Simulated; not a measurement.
A run on C6H19N3OTi, SMILES `C[N](C)[Ti]([OH])([N](C)C)[N](C)C` with other settings.

```yaml
crystal:
  periodic: [false, false, false]
  atoms:
    - {symbol: C, position_ang: [-1.198163, 1.969595, -1.853085]}
    - {symbol: N, position_ang: [-1.223819, 0.897605, -0.888587]}
    - {symbol: C, position_ang: [-2.511708, 0.728642, -0.273784]}
    - {symbol: Ti, position_ang: [0.365632, -0.094932, -0.606650]}
    - {symbol: O, position_ang: [1.293786, -0.340618, -2.165068]}
    - {symbol: N, position_ang: [1.404806, 0.845697, 0.662591]}
    - {symbol: C, position_ang: [2.806435, 0.524284, 0.770079]}
    - {symbol: C, position_ang: [1.012458, 1.927721, 1.523896]}
    - {symbol: N, position_ang: [-0.141197, -1.709275, 0.236699]}
    - {symbol: C, position_ang: [-0.911449, -2.620583, -0.573502]}
    - {symbol: C, position_ang: [0.128979, -2.217703, 1.552668]}
    - {symbol: H, position_ang: [-1.428221, 2.938757, -1.385485]}
    - {symbol: H, position_ang: [-1.931919, 1.809767, -2.657456]}
    - {symbol: H, position_ang: [-0.212147, 2.050501, -2.319268]}
    - {symbol: H, position_ang: [-2.492648, -0.103333, 0.431945]}
    - {symbol: H, position_ang: [-2.817699, 1.631919, 0.276411]}
    - {symbol: H, position_ang: [-3.295518, 0.528355, -1.020710]}
    - {symbol: H, position_ang: [1.536940, -1.055077, -2.749769]}
    - {symbol: H, position_ang: [3.067112, 0.193264, 1.786677]}
    - {symbol: H, position_ang: [3.441432, 1.390644, 0.532538]}
    - {symbol: H, position_ang: [3.075751, -0.279898, 0.079705]}
    - {symbol: H, position_ang: [-0.047375, 2.151481, 1.396235]}
    - {symbol: H, position_ang: [1.584576, 2.843469, 1.309807]}
    - {symbol: H, position_ang: [1.184518, 1.681017, 2.582685]}
    - {symbol: H, position_ang: [-1.110741, -2.192199, -1.562059]}
    - {symbol: H, position_ang: [-1.886470, -2.844796, -0.115229]}
    - {symbol: H, position_ang: [-0.390029, -3.577533, -0.724983]}
    - {symbol: H, position_ang: [0.715221, -1.496547, 2.122934]}
    - {symbol: H, position_ang: [0.687899, -3.165237, 1.515996]}
    - {symbol: H, position_ang: [-0.801840, -2.415385, 2.106172]}
basis:
  gaussian: {orbitals: pcseg-2}
hamiltonian: {xc: {name: B97}}
output: {forces: true}
```

```sh
$ dft run in.yaml --threads 11 --pin off --events-out ev --progress --plain --max-ram 174080MiB --backend cuda --devices 0, --max-vram 75GiB
```

Output, abridged:

```
Functional definition: B97
  name "B97"
  cite "Becke, J. Chem. Phys. 107, 8554 (1997) doi:10.1063/1.475007"
  parameter cx = 0.1943
  parameter cx0 = 0.8094
  parameter cx1 = 0.5073
  parameter cx2 = 0.7481
  parameter css0 = 0.1737
  parameter css1 = 2.3487
  parameter css2 = -2.4868
  parameter cos0 = 0.9454
  parameter cos1 = 0.7471
  parameter cos2 = -4.5961
  exchange = spin_sum(e_x_unif_s*poly(b97_u_x, cx0, cx1, cx2)) + cx*exact_x
  correlation = spin_sum(e_c_pw_same_spin*poly(b97_u_same, css0, css1, css2))
      + integral(e_c_pw_opposite_spin*poly(b97_u_opposite, cos0, cos1, cos2))
3049 factors; their error is unknown
mean field evaluation 1: about -36129.9603 eV, gradient 1.3e2 eV
mean field evaluation 2: about -35773.4133 eV, gradient 4.9e2 eV
mean field evaluation 4: about -36155.1284 eV, gradient 8.0e1 eV
mean field evaluation 8: about -36166.1829 eV, gradient 5.6e-1 eV
mean field evaluation 16: about -36166.1782 eV, gradient 2.4e-2 eV
mean field -36166.17820711 eV, -1329.0825347951 hartree, gradient 1.8e-5 eV, S^2 0.000000; 0 other end points of the search recorded, 0 dependent functions left out
the calculation of the forces begins
reference -36166.17826098 eV, -1329.0825367749 hartree; 53, 53 occupied and 569, 569 virtual orbitals, 3049 factors
Total energy: -36166.17826098 eV, -1329.0825367749 hartree
Atom 0 at    -1.198163     1.969595    -1.853085 Å, force     0.027415     0.237841    -0.228039 eV/Å
Atom 1 at    -1.223819     0.897605    -0.888587 Å, force    -0.015702    -0.001891    -0.006836 eV/Å
Atom 2 at    -2.511708     0.728642    -0.273784 Å, force    -0.287149    -0.049619     0.149179 eV/Å
Atom 3 at     0.365632    -0.094932    -0.606650 Å, force    -0.000504    -0.014242    -0.009908 eV/Å
Atom 4 at     1.293786    -0.340618    -2.165068 Å, force     0.196001    -0.044383    -0.332765 eV/Å
Atom 5 at     1.404806     0.845697     0.662591 Å, force     0.000619     0.015218     0.008543 eV/Å
Atom 6 at     2.806435     0.524284     0.770079 Å, force     0.321323    -0.087659     0.003903 eV/Å
Atom 7 at     1.012458     1.927721     1.523896 Å, force    -0.104186     0.244383     0.189188 eV/Å
Atom 8 at    -0.141197    -1.709275     0.236699 Å, force     0.020060    -0.009214     0.018940 eV/Å
Atom 9 at    -0.911449    -2.620583    -0.573502 Å, force    -0.172756    -0.199919    -0.205421 eV/Å
Atom 10 at     0.128979    -2.217703     1.552668 Å, force     0.072020    -0.101105     0.303151 eV/Å
Atom 11 at    -1.428221     2.938757    -1.385485 Å, force    -0.008179     0.034696    -0.007158 eV/Å
Atom 12 at    -1.931919     1.809767    -2.657456 Å, force    -0.015244     0.013651    -0.029232 eV/Å
Atom 13 at    -0.212147     2.050501    -2.319268 Å, force    -0.009846     0.019251    -0.013219 eV/Å
Atom 14 at    -2.492648    -0.103333     0.431945 Å, force    -0.030428     0.007581     0.007334 eV/Å
Atom 15 at    -2.817699     1.631919     0.276411 Å, force    -0.026524     0.016468     0.018702 eV/Å
Atom 16 at    -3.295518     0.528355    -1.020710 Å, force    -0.035698    -0.005597    -0.005810 eV/Å
Atom 17 at     1.536940    -1.055077    -2.749769 Å, force     0.009760    -0.015857    -0.015894 eV/Å
Atom 18 at     3.067112     0.193264     1.786677 Å, force     0.026535    -0.006375     0.021650 eV/Å
Atom 19 at     3.441432     1.390644     0.532538 Å, force     0.032821     0.013617    -0.001369 eV/Å
Atom 20 at     3.075751    -0.279898     0.079705 Å, force     0.024413     0.002342     0.008465 eV/Å
Atom 21 at    -0.047375     2.151481     1.396235 Å, force     0.001349     0.022408     0.023620 eV/Å
Atom 22 at     1.584576     2.843469     1.309807 Å, force     0.005768     0.035334     0.010462 eV/Å
Atom 23 at     1.184518     1.681017     2.582685 Å, force    -0.001164     0.012110     0.033492 eV/Å
Atom 24 at    -1.110741    -2.192199    -1.562059 Å, force    -0.004780    -0.024352    -0.006170 eV/Å
Atom 25 at    -1.886470    -2.844796    -0.115229 Å, force    -0.027444    -0.022806     0.000470 eV/Å
Atom 26 at    -0.390029    -3.577533    -0.724983 Å, force     0.000189    -0.031409    -0.011535 eV/Å
Atom 27 at     0.715221    -1.496547     2.122934 Å, force    -0.000253    -0.020417     0.026715 eV/Å
Atom 28 at     0.687899    -3.165237     1.515996 Å, force     0.014662    -0.027236     0.018328 eV/Å
Atom 29 at    -0.801840    -2.415385     2.106172 Å, force    -0.013078    -0.012817     0.031213 eV/Å
Dipole moment:    -0.074854    -0.181686     0.074677 e Å
```

It took 6.5 s on 11 threads of an AMD EPYC 7R13 on a shared host and a whole NVIDIA H100 80 GB, with 1.4 GiB of host memory at the peak.
